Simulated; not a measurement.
ClCs (SMILES [Cl][Cs]), singlet, at a GFN2-xTB geometry (such geometries of metal compounds can be far from the true shape) (core potentials on Cs); SVWN5/def2-SVP run with an electronic-structure code.

Starting point, a job that works:

Input for the program:
Input:
```yaml
crystal:
  periodic: [false, false, false]
  atoms:
    - {symbol: Cs, position_ang: [-0.00000000, -0.00000000, -0.68024263]}
    - {symbol: Cl, position_ang: [0.00000000, 0.00000000, 2.20078499]}
basis:
  gaussian:
    orbitals: def2-SVP
hamiltonian:
  xc: {name: SVWN5}
```

It converges to -478.72982 Eh.

Edit:
```diff
   xc: {name: SVWN5}
+total_charge: 1
```

Problem. What happens when this is run?

Solution. The charge was typed as 1. The run ends without an error, but with the wrong result: -478.40953 Eh against -478.72982 Eh for the correct input (201.0 kcal/mol). Signs: <S^2> 0.75 in place of 0.00.

Edit:
Input:
```diff
   gaussian:
-    orbitals: def2-SVP
+  orbitals: def2-SVP
 hamiltonian:
```

Problem. What happens when this is run?

Solution. The block under gaussian lost its indent. The program stops before any SCF cycle: `Error: YAML parse error: error: line 7 column 11: 'gaussian:' is empty; name the basis at 'orbitals', or remove the key`.

Edit:
Input:
```diff
 hamiltonian:
-  xc: {name: SVWN5}
+  xc: {name: SVVWN5}
```

Problem. What happens when this is run?

Solution. The functional is misspelt as SVVWN5. The program stops before any SCF cycle: `Error: YAML parse error: error: line 10 column 7: hamiltonian.xc: no functional is named "SVVWN5"; the names, which are not case-sensitive, are SVWN5, SPW92, PBE, PBE0, PBEsol, revPBE, revPBE0, RPBE, rPW86-PBE, HSE06, wPBEh, LC-wPBE, HISS, HF, BLYP, B3LYP, B3L`.

Edit:
```diff
 crystal:
-  periodic: [false, false, false]
   atoms:
```

Problem. What happens when this is run?

Solution. periodic was left out. The program stops before any SCF cycle: `Error: YAML parse error: error: line 2 column 3: crystal: missing field 'lattice' (a structure is typed as 'lattice' and 'atoms', a molecule's as 'atoms' in Å alone, or read from a run's directory, 'checkpoint')`.
